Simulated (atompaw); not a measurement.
# Ce PAW (atompaw): all-electron and pseudo phase curves

| Quantity | Value |
| --- | --- |
| Element | cerium |
| Generator | atompaw 4.2.0.5 |
| Type | PAW |
| Functional | PBEsol |
| Relativity | scalar-relativistic |
| Frozen core | [Kr] |
| Valence charge | 22 |
| Reference configuration | 4d10 4f1 5s2 5p6 5d1 6s2 6p0 |
| Partial waves | 5s (bound): rc 2.15 bohr; 6s (bound): rc 2.30 bohr; 5p (bound): rc 2.35 bohr; 6p (bound, empty): rc 2.35 bohr; 4d (bound): rc 1.35 bohr; 5d (bound): rc 2.35 bohr; 4f (bound): rc 1.30 bohr; 4f channel at 0.3 Ry: rc 1.30 bohr |
| Local potential | bessel scheme, radius 1.75 bohr |
| Core correction | smooth core density matched at 1.35 bohr |
| Augmentation charge | besselshape compensation charge, radius 2.10 bohr; PAW radius 2.35 bohr; waves and projectors: custom polynom2 7 10 vanderbiltortho |

The phase is arctan(r·u′/u) with u = r·R(r), unwrapped; energies in Ry, scanned from -10 to 5 Ry. A pole is an energy at which the radial function vanishes at the test radius. The pseudo phase is shifted by a multiple of π to meet the all-electron one at the reference energy, and phase errors are pseudo minus all-electron; the curves can meet again beyond the range given. Levels narrower than the energy grid can be missing from the lists of poles. n/a: not evaluated, since a narrow level or a reset projector energy made the automatic matching unsafe.

**Question.** For each channel, where are the poles, and over which energies does the pseudopotential scatter like the atom?

**Answer.**

```json
{"channel": "s", "radius (bohr)": "2.36", "reference energy (Ry)": "-0.28", "poles, all-electron": "-2.44", "poles, pseudo": "-2.44, 4.74", "unbroken range about the reference energy with phases within 0.05 rad": "below 1.6", "phase error 1 Ry above the reference energy (rad)": "-0.002"}
{"channel": "p", "radius (bohr)": "2.36", "reference energy (Ry)": "-0.10", "poles, all-electron": "-0.74", "poles, pseudo": "-0.74", "unbroken range about the reference energy with phases within 0.05 rad": "below 3.3", "phase error 1 Ry above the reference energy (rad)": "-0.000"}
{"channel": "d", "radius (bohr)": "2.36", "reference energy (Ry)": "-0.23", "poles, all-electron": "1.99", "poles, pseudo": "3.38", "unbroken range about the reference energy with phases within 0.05 rad": "n/a", "phase error 1 Ry above the reference energy (rad)": "n/a"}
{"channel": "f", "radius (bohr)": "2.36", "reference energy (Ry)": "-0.40", "poles, all-electron": "-0.22", "poles, pseudo": "-0.22", "unbroken range about the reference energy with phases within 0.05 rad": "the whole range", "phase error 1 Ry above the reference energy (rad)": "+0.000"}
```

Phases in the d channel:

```tsv
E (Ry)	all-electron	pseudo
-10.00	1.431	1.444
-9.52	1.427	1.440
-9.04	1.423	1.436
-8.56	1.417	1.431
-8.08	-1.691	-1.679
-7.60	-1.730	-1.714
-7.12	-1.737	-1.720
-6.64	-1.744	-1.726
-6.16	-1.752	-1.733
-5.68	-1.761	-1.741
-5.20	-1.772	-1.750
-4.72	-1.784	-1.761
-4.24	-1.799	-1.774
-3.76	-1.817	-1.790
-3.28	-1.840	-1.811
-2.80	-1.871	-1.839
-2.32	-1.914	-1.880
-1.84	-1.980	-1.944
-1.36	-2.096	-2.059
-0.88	-2.343	-2.310
-0.40	-3.004	-2.997
0.08	-3.963	-3.948
0.56	-4.384	-4.343
1.04	-4.557	-4.503
1.52	-4.652	-4.585
2.00	-4.714	-4.636
2.48	-4.762	-4.670
2.96	-4.805	-4.695
3.44	-4.847	-4.714
3.92	-4.894	-4.730
4.40	-4.953	-4.744
4.88	-5.037	-4.755
```

Run time: the atompaw run behind this took 18 s of wall time on one thread (processor not recorded).
